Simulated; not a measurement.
Consider the ligand exchange at the Si–O bond: `O=CO[SiH2]F` + `NCF` → `FCN[SiH2]F` + `O=CO`.

Program: an electronic-structure code. Geometries: PBE0-D4/def2-TZVP. ΔE: electronic, gas phase. CCSD(T)/CBS is the MP2 limit (def2-TZVPP, def2-QZVPP) plus CCSD(T) − MP2 in def2-TZVPP, frozen cores. This one scheme is used for every species. Functionals use def2-TZVPP. B3LYP here is the variant with VWN-RPA as its local correlation; programs differ in this. One conformer a species, not always the lowest.

**Question.** Is it downhill or uphill in electronic energy at CCSD(T)/CBS, and by how much? (Estimate.)

**Answer.** The calculation gave: Uphill: ΔE = +7.4 kcal/mol.

**Question.** What do these levels give: PBE0-D4, B3LYP-D4, B2PLYP, PBE, PBE0, B3LYP, MP2/def2-TZVPP, CCSD/def2-TZVPP, MP2/def2-QZVPP, SCS-MP2/def2-QZVPP, HF/CBS(def2), MP2/CBS(def2)? (An estimate is asked.)

**Answer.** The program gave: PBE0-D4 5.9, B3LYP-D4 7.0, B2PLYP 7.4, PBE 5.6, PBE0 6.0, B3LYP 7.2, MP2/def2-TZVPP 7.2, CCSD/def2-TZVPP 7.5, MP2/def2-QZVPP 7.3, SCS-MP2/def2-QZVPP 7.8, HF/CBS(def2) 9.5, MP2/CBS(def2) 7.2 kcal/mol.

Largest T1 diagnostic among the species: 0.016.

In def2-TZVPP, CCSD(T) changes the Hartree–Fock value by −1.9 kcal/mol (the triples alone add −0.2 kcal/mol) and MP2 changes it by −2.1 kcal/mol.

Wall times of runs on species here (5 to 10 atoms): PBE0-D4/def2-TZVPP single point (4 runs), 1.1 to 2.6 s each on 2 to 4 threads; CCSD(T)/def2-QZVPP single point, 8 min on 2 threads. They ran on various AMD EPYC and Arm Neoverse processors. The hosts were shared with other jobs. The program was a development build.
